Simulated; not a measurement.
`B[Se][SiH2][SiH3]` + `NCS` → `BNCS` + `[SiH3][SiH2][SeH]`  (ligand exchange at a B–Se bond)

Gas-phase electronic energies from the program, PBE0-D4/def2-TZVP geometries. CCSD(T)/CBS is the MP2 limit (def2-TZVPP, def2-QZVPP) plus CCSD(T) − MP2 in def2-TZVPP, frozen cores. DFT in def2-TZVPP. B3LYP here is the variant with VWN-RPA as its local correlation; programs differ in this. For Se outer-core shells are correlated without core-valence functions, which leaves a few kJ/mol of doubt a bond. Scalar relativity is left out up to krypton. One conformer a species, not always the lowest.

```json
{"level": "r2SCAN-D4", "ΔE (kJ/mol)": "-71.3"}
{"level": "B97M-V", "ΔE (kJ/mol)": "-71.5"}
{"level": "r2SCANh-D4", "ΔE (kJ/mol)": "-71.2"}
{"level": "revPBE", "ΔE (kJ/mol)": "-69.2"}
{"level": "B3LYP", "ΔE (kJ/mol)": "-79.5"}
{"level": "HF/def2-QZVPP", "ΔE (kJ/mol)": "-76.9"}
{"level": "MP2/CBS(def2)", "ΔE (kJ/mol)": "-64.6"}
{"level": "CCSD/CBS(def2)", "ΔE (kJ/mol)": "-68.3"}
```

Task: What does CCSD(T)/CBS give? (Best estimate.)

Result: the program gave: -66.8 kJ/mol. The listed levels differ from it by -4.5, -4.7, -4.4, -2.4, -12.7, -10.1, 2.2, -1.5 kJ/mol.

Task: What do rigid-rotor, harmonic-oscillator terms from PBE0-D4/def2-TZVP frequencies (298.15 K, 1 bar) make of the CCSD(T)/CBS value? (Best estimate.)

Result: Computed: ΔZPE = -3.8 kJ/mol, ΔH = -71.6 kJ/mol, ΔS = -5 J/(mol·K), ΔG = -70.2 kJ/mol.

Largest T1 diagnostic among the species: 0.014.

In def2-TZVPP, CCSD(T) changes the Hartree–Fock value by +6.8 kJ/mol (the triples alone add +1.5 kJ/mol) and MP2 changes it by +9.0 kJ/mol. Leaving LDA and LC-ωPBE aside and taking each functional with its dispersion term where it has one, the values, not all of them listed here, spread over 14.6 kJ/mol, from CAM-B3LYP-D4 to revPBE-D4. LDA lies −9.5 kJ/mol from PBE without D4.

CCSD(T)/CBS has its own doubt, a few kJ/mol and more with outer-core shells, so smaller differences from it don't rank the levels.

Wall-clock times of runs on species here (8 to 11 atoms): revPBE-D4/def2-TZVPP single point (4 runs), 1.3 to 3 s each; PBE-D4/def2-TZVPP single point (4 runs), 1.6 to 4 s each; r2SCAN-D4/def2-TZVPP single point (4 runs), 2.8 to 7 s each; B3LYP-D4/def2-TZVPP single point (4 runs), 2.4 to 7 s each; PBE0-D4/def2-TZVP relaxation (4 runs), 14 to 46 s each; PBE0-D4/def2-TZVP vibrational analysis (4 runs), 53 s to 3 min each. They ran on 2 to 4 threads of various Arm Neoverse and Intel Xeon processors. The hosts were shared, and the program was a development build.
